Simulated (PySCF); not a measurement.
Geometry (Å), atoms numbered from 1 in this order:
```xyz
18

C     2.463    0.792    0.496
O     1.078    0.659    0.514
C     0.624   -0.332   -0.408
C    -0.894   -0.495   -0.399
C    -1.564    0.823   -0.789
C    -1.366   -0.928    0.989
S    -1.262   -1.783   -1.626
H     2.828    1.094   -0.498
H     2.727    1.561    1.224
H     2.964   -0.151    0.766
H     1.087   -1.299   -0.160
H     0.947   -0.059   -1.424
H    -1.232    1.126   -1.781
H    -2.644    0.689   -0.819
H    -1.315    1.609   -0.072
H    -0.894   -1.871    1.261
H    -2.444   -1.078    0.978
H    -1.111   -0.172    1.736
```

Total charge -1.

Geometry: GFN2-xTB; GIAO absolute shieldings from PySCF 2.14, gas phase, non-relativistic, averaged over equivalent atoms.

At BLYP/MINI (50 basis functions, 7.3 s wall time on 1 thread of an AMD EPYC 9R14, shared host):
```json
{"atoms": "C3", "σ (ppm)": "143.8"}
{"atoms": "C1", "σ (ppm)": "160.5"}
{"atoms": "C5/C6", "σ (ppm)": "179.4"}
{"atoms": "C4", "σ (ppm)": "184.4"}
{"atoms": "O2", "σ (ppm)": "355.8"}
{"atoms": "S7", "σ (ppm)": "424.0"}
{"atoms": "H8/H9/H10", "σ (ppm)": "28.51"}
{"atoms": "H11/H12", "σ (ppm)": "28.74"}
{"atoms": "H13/H14/H15/H16/H17/H18", "σ (ppm)": "30.03"}
```

Q: What do these become at PBE0/pcSseg-1?

A: 
```
                  atoms  σ at PBE0/pcSseg-1  change
                     C3                92.1   -51.7
                     C1               126.5   -34.0
                  C5/C6               149.7   -29.7
                     C4               144.3   -40.1
                     O2               295.6   -60.2
                     S7               503.1   +79.1
              H8/H9/H10               28.40   -0.11
                H11/H12               28.27   -0.47
H13/H14/H15/H16/H17/H18               30.46   +0.43
```

The largest change is at S7 (sulfur bonded to C). Cost: 181 basis functions, 25 s wall time on 1 thread of an AMD EPYC 9R14, shared host. The order of the carbon signals changes between the two levels.
